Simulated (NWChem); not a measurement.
|  | SMILES | formula | geometry optimised at |
|---|---|---|---|
| A | [OH][BiH][OH] | BiH3O2 | PBE-D3(BJ)/def2-SVP |
| B | [AsH2]B | BAsH4 | PBE0/def2-SVP |
| C | [TiH3][Br] | TiH3Br | PBE0/def2-SVP |
| D | [Cl][GaH2] | GaH2Cl | B3LYP/6-31G* (spherical d) |

Problem. Rank by vertical ionisation energy (ΔSCF), lowest first, as NWChem gives it at CAM-B3LYP/def2-SVPD; def2 core potentials past Kr. Flexible species stand in one conformer each, which need not be the lowest.

Solution. B (9.77 eV), A (10.77 eV), D (11.03 eV), C (11.40 eV)
